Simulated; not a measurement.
Am LV, 41 electrons, occupied as [Kr] 4d5.

All-electron calculation, scalar-relativistic Kohn-Sham, exchange-only r2SCAN, spin-unpolarised, spherical densities, finite nucleus; meta-GGA in the generalised Kohn-Sham scheme; Fermi nuclear charge, rms radius 5.9048 fm. Program: a radial shooting solver on a logarithmic mesh with Libxc functionals.

Energy parts (eV):
part                   energy
total              -766995.68
kinetic             924313.36
electron-nucleus  -1829938.82
Hartree             148941.60
exchange            -10311.83

Orbitals (lengths in bohr, moments of r in powers of bohr; r(max) is where P^2 peaks):
orbital,occ.,eigenvalue (eV),r(max),<1/r>
1s,2,-128415.3,0.007661,130.0
2s,2,-26673.43,0.04593,30.70
2p,6,-22427.20,0.03960,25.18
3s,2,-8874.810,0.1296,11.42
3p,6,-7691.574,0.1329,9.886
3d,10,-6736.389,0.1087,9.119
4s,2,-4062.333,0.2772,5.411
4p,6,-3632.418,0.2926,4.839
4d,5,-3250.240,0.2879,4.491
5s,0,-2291.320,0.4988,3.097
5p,0,-2097.966,0.5292,2.822

The highest occupied level is 4d at -3250.2 eV. The density falls to 0.001 e/bohr^3 at r = 0.82 bohr.

Timing: the run behind this took 0.12 s on one thread (processor not recorded).
